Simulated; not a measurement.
`N=C(F)[SiH3]` + H₂O → `N=C(O)F` + SiH₄ at 400 K and 1 bar (formal hydrolysis of a C–Si bond).

Calculated with an electronic-structure code (gas phase, PBE0-D4/def2-TZVP geometries, no zero-point term in ΔE). CCSD(T)/CBS adds triple-zeta CCSD(T) − MP2 to the extrapolated MP2 energy (def2 sets, frozen cores). This one scheme is used for every species. Each species was taken in one conformer, which may not be the lowest.

```
       species  CCSD(T)/CBS energy (Eh)  H − E (kJ/mol)  S (J/(mol·K))
`N=C(F)[SiH3]`               -483.99849           152.6          332.0
           H₂O                -76.37941            69.8          198.6
     `N=C(O)F`               -268.91127           121.3          287.9
          SiH₄               -291.46306            96.9          218.6
```

H − E and S are ideal-gas, rigid-rotor, harmonic terms from PBE0-D4/def2-TZVP, for one conformer and one mirror image of each species. 1 Eh = 2625.50 kJ/mol, R = 8.31446 J/(mol·K).

Task: By hand: ΔE, ΔH, ΔS and ΔG.

Result: ΔE = (-268.91127) + (-291.46306) − (-483.99849) − (-76.37941) = 0.00357 Eh = 9.4 kJ/mol. Δ(H − E) = 121.3 + 96.9 − 152.6 − 69.8 = -4.2, so ΔH = 5.2 kJ/mol. ΔS = 287.9 + 218.6 − 332.0 − 198.6 = -24.1 J/(mol·K). ΔG = 5.2 − 400 × (-24.1)/1000 = 14.8 kJ/mol.

Task: By hand: the equilibrium constant, and the temperature at which ΔG would vanish if ΔH and ΔS stayed fixed.

Result: log₁₀ K = −ΔG/(RT ln 10) = -1.9. ΔH and −TΔS have one sign here, so there is no such temperature. One of them is within its doubt of zero, so this could turn.

TΔS isn't small against ΔH here. A doubt of 5 kJ/mol in ΔE shifts log₁₀ K by 0.7 here. Other conformers and mirror images would add mixing entropy, several J/(mol·K) or more a flexible species. These are equilibria of isolated gas molecules and say nothing of rates. Largest T1 diagnostic: 0.014 (customary marks: 0.02 for closed shells, 0.045 for open ones).

Wall times of runs on species here (3 to 8 atoms): PBE0-D4/def2-TZVP relaxation (4 runs), 0.8 to 19 s each; PBE0-D4/def2-TZVP vibrational analysis (4 runs), 0.8 to 77 s each. They ran on 2 threads of Arm Neoverse V2 (where recorded). Some hosts were shared with other jobs. The program was a development build.
